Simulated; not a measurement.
Values are calculated unless marked as measured or tabulated.
Species: the arsenic ion As+. Configuration: [Ar] 3d10 4s2 4p2.

Code: a radial shooting solver on a logarithmic mesh with Libxc functionals. Model: scalar-relativistic Kohn-Sham, PBE, spin-polarised, spherical densities, point nucleus; open shells are filled with parallel spins first.

Energy parts (Ry):
| part | energy |
|---|---|
| total | -4521.01039 |
| kinetic | 4608.13132 |
| electron-nucleus | -10875.30708 |
| Hartree | 1912.94620 |
| exchange-correlation | -166.78084 |

Orbitals (lengths in bohr, moments of r in powers of bohr; r(90%) holds 90 % of the orbital's charge):
orbital  occ.  eigenvalue (Ry)     <r^2>  r(90%)       <r^4>
1s up       1        -862.0863  0.002786  0.0813  0.00001999
1s down     1        -862.0796  0.002786  0.0813  0.00001999
2s up       1        -109.9842   0.04848   0.314    0.004070
2s down     1        -109.9815   0.04848   0.314    0.004070
2p up       3        -96.52829   0.03846   0.289    0.002973
2p down     3        -96.52254   0.03846   0.289    0.002973
3s up       1        -14.69785    0.4126   0.893      0.2735
3s down     1        -14.68928    0.4123   0.893      0.2728
3p up       3        -10.53638    0.4479   0.947      0.3463
3p down     3        -10.52640    0.4472   0.946      0.3442
3d up       5         -3.70029    0.5838    1.14      0.8023
3d down     5         -3.68417    0.5754    1.13      0.7681
4s up       1         -1.77023     4.023    2.79       25.75
4s down     1         -1.63244     4.009    2.79       25.98
4p up       2         -1.03479     6.081    3.47       62.04
4p down     0         -0.89382     6.319    3.57       68.70

The highest occupied level is 4p up at -14.079 eV. The density falls to 0.001 e/bohr^3 at r = 3.94 bohr. For comparison, the ionisation energy in NIST's Atomic Spectra Database is 18.589 eV (measured). In exact Kohn-Sham theory the highest level is minus the ionisation energy, but local and semilocal functionals leave it too shallow, through self-interaction and a potential that decays too fast; potentials with the right tail come closer. Spin moment in Bohr magnetons: 2.

Cost: the run behind this took 0.18 s of wall time on one thread (processor not recorded).
